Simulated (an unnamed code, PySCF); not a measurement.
C3H5FO2, SMILES C[C@H](F)C(=O)O. Atoms are numbered in the order given.

```xyz
11

C     -1.4027    -0.5812     1.0652
C     -0.6295     0.3964     0.2101
F     -1.2653     0.5958    -0.9847
C      0.8000    -0.0721    -0.0023
O      1.5140    -0.4033     0.9070
O      1.1774    -0.0583    -1.2769
H     -1.5101    -1.5412     0.5394
H     -0.8676    -0.7524     2.0084
H     -2.4036    -0.1834     1.2805
H     -0.5522     1.3728     0.7242
H      2.1008    -0.3567    -1.2898
```
Charge 0, spin multiplicity 1.

Geometry optimised at PBE0-D3(BJ)/def2-SVP. The values are those of a single conformer.

Two levels are set side by side: PBE-D3(BJ)/def2-SVP (unnamed code) and PBE0-D3(BJ)/def2-SVP (unnamed code). Each level has its own optimised geometry; the coordinates shown are those of the second. Frequencies come from the Hessian of PySCF at each geometry. Differences are taken from unrounded values.

```csv
quantity,PBE0-D3(BJ)
mean bond length (Å),1.230
bond C1–C2 (Å),1.512
bond C2–F3 (Å),1.368
bond C2–C4 (Å),1.519
bond C4–O5 (Å),1.203
bond C4–O6 (Å),1.329
bond C1–H7 (Å),1.100
bond C1–H8 (Å),1.098
bond C1–H9 (Å),1.098
bond C2–H10 (Å),1.106
bond O6–H11 (Å),0.970
highest harmonic wavenumber (cm⁻¹),3799
mean harmonic wavenumber (cm⁻¹),1363
zero-point energy (kcal/mol),52.61
```

Task: What does PBE-D3(BJ) give, and how far is it from PBE0-D3(BJ)? (The exact figures need the calculation; the answer reports its results.)

Result: 
| quantity | PBE-D3(BJ) | PBE-D3(BJ) minus PBE0-D3(BJ) |
|---|---|---|
| mean bond length (Å) | 1.242 | 0.012 |
| bond C1–C2 (Å) | 1.521 | 0.010 |
| bond C2–F3 (Å) | 1.384 | 0.016 |
| bond C2–C4 (Å) | 1.530 | 0.011 |
| bond C4–O5 (Å) | 1.216 | 0.014 |
| bond C4–O6 (Å) | 1.348 | 0.018 |
| bond C1–H7 (Å) | 1.108 | 0.008 |
| bond C1–H8 (Å) | 1.106 | 0.008 |
| bond C1–H9 (Å) | 1.106 | 0.008 |
| bond C2–H10 (Å) | 1.116 | 0.010 |
| bond O6–H11 (Å) | 0.983 | 0.013 |
| highest harmonic wavenumber (cm⁻¹) | 3613 | -186 |
| mean harmonic wavenumber (cm⁻¹) | 1310 | -53 |
| zero-point energy (kcal/mol) | 50.56 | -2.05 |

GGA bonds tend to be longer and softer than those of functionals with exact exchange. Differences between two approximate levels are no errors against the true value.
